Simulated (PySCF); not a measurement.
Intended: C4H4N (SMILES c1cc[n-]c1), charge -1, singlet, at a GFN2-xTB geometry, LC-WPBE/6-31G, TDA (PySCF).

PySCF was given this input:
```python
from pyscf import gto, scf, dft, tdscf

mol = gto.Mole()
mol.atom = '''
    N     0.001351    0.001733    1.217511
    C    -0.015005    1.069239    0.393193
    C     0.015881   -1.068115    0.396201
    C    -0.011181    0.700295   -0.939771
    C     0.009098   -0.702967   -0.937796
    H    -0.029086    2.075704    0.802425
    H     0.030873   -2.073411    0.808265
    H    -0.021643    1.356719   -1.804030
    H     0.017643   -1.361849   -1.800204
'''
mol.basis = '6-31g'
mol.charge = -1
mol.spin = 0
mol.verbose = 4
mol.build()

mf = dft.RKS(mol)
mf.xc = 'lc_wpbe'
mf.max_cycle = 2
mf.kernel()
td = mf.TDA()
td.nstates = 5
td.kernel()
td.analyze()
```

Output, abridged:

```
eigh max_cycle = 100

WARN: Ground state SCF is not converged

Excitation energies (eV)
[6.34352557 6.48158583 6.70802078 6.89998531 7.0880836 ]

** Singlet excitation energies and oscillator strengths **
Excited State   1:      6.34353 eV    195.45 nm  f=0.0243
      18 -> 23        0.70290
Excited State   2:      6.48159 eV    191.29 nm  f=0.0000
      18 -> 20       -0.70068
Excited State   3:      6.70802 eV    184.83 nm  f=0.0007
      17 -> 19       -0.69574
Excited State   4:      6.89999 eV    179.69 nm  f=0.0070
      17 -> 23        0.13331
      18 -> 19       -0.60824
      18 -> 22       -0.33043
Excited State   5:      7.08808 eV    174.92 nm  f=0.0000
      16 -> 19        0.68164
      17 -> 21        0.12937

** Transition electric dipole moments (AU) **
state          X           Y           Z        Dip. S.      Osc.
  1         0.3951      0.0057     -0.0004      0.1561      0.0243
  2         0.0000      0.0000      0.0000      0.0000      0.0000
  3        -0.0665     -0.0010      0.0001      0.0044      0.0007
  4        -0.0002     -0.0003     -0.2032      0.0413      0.0070
  5         0.0000     -0.0000     -0.0000      0.0000      0.0000

** Transition velocity dipole moments (imaginary part, AU) **
state          X           Y           Z        Dip. S.      Osc.
  1         0.1376      0.0020     -0.0002      0.0189      0.0542
  2         0.0000      0.0000      0.0000      0.0000      0.0000
  3         0.0166      0.0002     -0.0000      0.0003      0.0007
  4        -0.0001     -0.0001     -0.0589      0.0035      0.0091
  5        -0.0000     -0.0000     -0.0000      0.0000      0.0000

** Transition magnetic dipole moments (imaginary part, AU) **
state          X           Y           Z
  1         0.0223     -1.5443      0.0022
  2        -0.0002     -0.0002     -0.1656
  3        -0.0026      0.1799     -0.0003
  4         0.0000      0.0000     -0.0000
  5         0.0003      0.0004      0.2927
```

### Question
Find the mistake and give the fix.

### Answer
The response ran on an unconverged SCF. The run doesn't converge: `WARN: Ground state SCF is not converged`. Mend: converge the SCF first.
```diff
 mf.xc = 'lc_wpbe'
-mf.max_cycle = 2
 mf.kernel()
```
The mended run converges to -209.35425 Eh.
